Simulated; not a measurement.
Reaction (substitution at a C–Zn bond): `[F][Zn][CH2]BCl` + HCl → `ClBCCl` + `[F][ZnH]`

Calculated with an electronic-structure code (gas phase, PBE0-D4/def2-TZVP geometries, no zero-point term in ΔE). CCSD(T)/CBS adds triple-zeta CCSD(T) − MP2 to the extrapolated MP2 energy (def2 sets, frozen cores). This one scheme is used for every species. DFT in def2-TZVPP. B3LYP here is the variant with VWN-RPA as its local correlation; programs differ in this. Scalar relativity is left out up to krypton. One conformer a species, not always the lowest.

```csv
level,ΔE (kJ/mol),difference from CCSD(T)/CBS
r2SCAN-D4,90.4,-5.8
PBE0-D4,90.5,-5.7
B3LYP-D4,85.7,-10.5
ωB97X-V,86.4,-9.8
B2PLYP,90.8,-5.4
PBE,86.8,-9.4
r2SCAN,90.3,-5.9
PBE0,90.5,-5.7
B3LYP,85.8,-10.4
HF/def2-TZVPP,81.7,-14.5
SCS-MP2/def2-TZVPP,94.8,-1.4
CCSD/def2-TZVPP,94.8,-1.4
CCSD(T)/def2-TZVPP,95.4,-0.8
HF/def2-QZVPP,82.7,-13.5
SCS-MP2/def2-QZVPP,95.7,-0.5
MP2/CBS(def2),103.1,6.9
CCSD(T)/CBS,96.2,0
```

Largest T1 diagnostic among the species: 0.018.

From PBE to PBE0 (25 % exact exchange), in def2-TZVPP and without D4, ΔE moves by +3.6 kJ/mol. In def2-TZVPP, CCSD(T) changes the Hartree–Fock value by +13.6 kJ/mol (the triples alone add +0.6 kJ/mol) and MP2 by +20.5 kJ/mol.

Wall times of runs on species here (2 to 7 atoms): CCSD(T)/def2-QZVPP single point, 0.95 s; CCSD(T)/def2-TZVPP single point (2 runs), 0.25 to 48 s each. They ran on 2 threads of Arm Neoverse V1 (where recorded). Some hosts were shared, and the program was a development build.
